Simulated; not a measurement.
`[Cl][SnH3]` + `OCF` → `FC[O][SnH3]` + HCl  (ligand exchange at the Sn–Cl bond)

Isolated molecules relaxed with PBE0-D4/def2-TZVP; ΔE leaves out vibrations. CCSD(T)/CBS is the MP2 limit (def2-TZVPP, def2-QZVPP) plus CCSD(T) − MP2 in def2-TZVPP, frozen cores. This one scheme is used for every species. Functionals use def2-TZVPP. B3LYP here is the variant with VWN-RPA as its local correlation; programs differ in this. HSE06 is defined as in plane-wave codes. def2 core potentials past Kr. For Sn outer-core shells are correlated without core-valence functions, which leaves a few kJ/mol of doubt a bond. One conformer a species, not always the lowest.

`[Cl][SnH3]`:

Z-matrix (Å, degrees):
```
Sn
Cl 1 2.334
H 1 1.700 2 106.1
H 1 1.700 2 106.1 3 -120.0
H 1 1.700 2 106.1 3 120.0
```

`OCF`:

Z-matrix (Å, degrees):
```
C
F 1 1.381
O 1 1.370 2 111.1
H 1 1.091 2 107.8 3 -117.4
H 1 1.096 2 106.3 3 123.2
H 3 0.962 1 109.3 2 70.7
```

`FC[O][SnH3]`:

Cartesian coordinates in Å:
```
F 0.674 -0.758 1.561
C -0.550 -0.973 0.921
O -0.928 0.127 0.227
Sn 0.410 1.006 -0.958
H -0.392 -1.857 0.285
H -1.284 -1.184 1.706
H 1.266 -0.251 -1.728
H -0.592 1.886 -2.012
H 1.396 2.004 -0.001
```

HCl:

Z-matrix (Å, degrees):
```
Cl
H 1 1.279
```

Problem. Is it downhill or uphill in electronic energy at CCSD(T)/CBS, and by how much? (An estimate is asked.)

Solution. The program gave: Uphill: ΔE = +65.4 kJ/mol.

Problem. What do these levels give: LDA (SPW92), CAM-B3LYP-D4, ωB97X-V, B3LYP, r2SCAN0, HSE06, BHLYP, LC-ωPBE, CCSD/def2-SVP, CCSD(T)/def2-SVP, SCS-MP2/def2-TZVPP, CCSD/def2-TZVPP? (Estimate.)

Solution. The calculation gave: LDA (SPW92) 67.0, CAM-B3LYP-D4 66.4, ωB97X-V 67.6, B3LYP 72.1, r2SCAN0 75.0, HSE06 77.3, BHLYP 76.3, LC-ωPBE 70.7, CCSD/def2-SVP 63.1, CCSD(T)/def2-SVP 60.7, SCS-MP2/def2-TZVPP 63.8, CCSD/def2-TZVPP 65.4 kJ/mol.

Largest T1 diagnostic among the species: 0.013.

At CCSD(T), def2-SVP lies −4.7 kJ/mol from the extrapolated value and def2-TZVPP −2.8 kJ/mol. From BLYP to BHLYP (50 % exact exchange), in def2-TZVPP and without D4, ΔE moves by +8.4 kJ/mol. The D4 term adds −4.3 kJ/mol with B3LYP and −2.4 kJ/mol with PBE0; it sums over pairs of atoms, weighted by their polarisabilities, and B3LYP, whose exchange is more repulsive, gets the larger term.

Wall times of runs on species here (2 to 9 atoms): CCSD(T)/def2-SVP single point (4 runs), 0.1 to 5.5 s each; PBE0-D4/def2-TZVPP single point (4 runs), 0.2 to 1.4 s each; B3LYP-D4/def2-TZVPP single point (4 runs), 0.25 to 2.2 s each; wB97X-V/def2-TZVPP single point (4 runs), 0.6 to 3.6 s each; PBE0-D4/def2-TZVP relaxation (4 runs), 0.65 to 42 s each; PBE0-D4/def2-TZVP vibrational analysis (4 runs), 1.5 to 99 s each. They ran on 2 to 4 threads of Intel Xeon Platinum 8488C (where recorded). Some hosts were shared, so the times are rough. The program was a development build.
